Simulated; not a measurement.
Isolated molecules relaxed with PBE0-D4/def2-TZVP; ΔE leaves out vibrations. CCSD(T)/CBS adds triple-zeta CCSD(T) − MP2 to the extrapolated MP2 energy (def2 sets, frozen cores). This one scheme is used for every species. DFT in def2-TZVPP. Each species was taken in one conformer, which may not be the lowest.

`BCCB` + `[SiH3]CS` → `BCSC[SiH3]` + `BC`  (substitution at a C–C bond)

`BCCB`:

Z-matrix (Å, degrees):
```
C
C 1 1.584
B 1 1.985 2 49.5
B 1 1.537 2 79.0 3 -135.7
H 1 1.083 2 110.3 3 103.5
H 1 1.109 2 113.1 3 -22.4
H 2 1.108 1 113.1 3 113.3
H 2 1.083 1 110.3 3 -120.8
H 3 1.194 1 108.6 2 113.4
H 3 1.196 1 109.1 2 -112.5
H 4 1.196 1 119.1 2 92.1
H 4 1.194 1 119.5 2 -91.0
```

`[SiH3]CS`:

Cartesian coordinates in Å:
```
Si 0.109 0.736 0.782
C 0.477 -0.645 -0.435
S -0.730 -0.674 -1.788
H 0.207 2.049 0.098
H 1.066 0.700 1.924
H -1.270 0.558 1.309
H 1.442 -0.460 -0.913
H 0.538 -1.621 0.051
H -1.838 -0.643 -1.028
```

`BCSC[SiH3]`:

```xyz
14

B     2.428    1.190   -0.777
C     1.038    0.909   -0.148
S     0.931   -0.647    0.741
C    -0.817   -0.659    1.218
Si   -1.917   -1.147   -0.227
H     3.285    0.359   -0.834
H     2.625    2.271   -1.252
H     0.341    0.921   -1.003
H     0.725    1.748    0.486
H    -1.089    0.304    1.658
H    -0.909   -1.406    2.011
H    -1.645   -0.275   -1.400
H    -1.636   -2.557   -0.597
H    -3.359   -1.011    0.125
```

`BC`:

```xyz
7

B     0.035    0.734    0.483
C    -0.080   -0.587   -0.316
H    -0.660    1.675    0.220
H     0.866    0.867    1.336
H    -1.055   -0.774   -0.769
H     0.619   -0.437   -1.159
H     0.275   -1.478    0.206
```

CCSD(T)/CBS gives +5.3 kJ/mol.

Task: Another level gave +7.3 kJ/mol. Which?
A. SCS-MP2/def2-TZVPP
B. CCSD(T)/def2-TZVPP
C. r2SCAN-D4/def2-TZVPP
D. PBE-D4/def2-TZVPP

Result: B. CCSD(T)/def2-TZVPP 7.3, r2SCAN-D4 12.0, PBE-D4 18.9, SCS-MP2/def2-TZVPP 1.5 kJ/mol.

Largest T1 diagnostic among the species: 0.011.

In def2-TZVPP, CCSD(T) changes the Hartree–Fock value by +51.6 kJ/mol (the triples alone add +7.6 kJ/mol) and MP2 changes it by +59.2 kJ/mol. From PBE to PBE0 (25 % exact exchange), in def2-TZVPP and without D4, ΔE moves by −4.6 kJ/mol.

CCSD(T)/CBS has its own doubt, a few kJ/mol and more with outer-core shells, so smaller differences from it don't rank the levels.

Wall-clock times of runs on species here (7 to 14 atoms): PBE-D4/def2-TZVPP single point (4 runs), 1.5 to 3.6 s each on 2 to 4 threads; PBE0-D4/def2-TZVPP single point (4 runs), 1.3 to 4 s each on 2 to 4 threads; r2SCAN-D4/def2-TZVPP single point (4 runs), 1.9 to 6 s each on 2 to 4 threads; PBE0-D4/def2-TZVP relaxation (4 runs), 12 to 54 s each on 2 to 4 threads; PBE0-D4/def2-TZVP vibrational analysis (3 runs), 38 s to 3.3 min each on 2 threads; CCSD(T)/def2-TZVPP single point (4 runs), 7 s to 11 min each on 2 to 4 threads. They ran on AMD EPYC 7R43 or Arm Neoverse V1 (where recorded). Some hosts were shared, and the program was a development build.
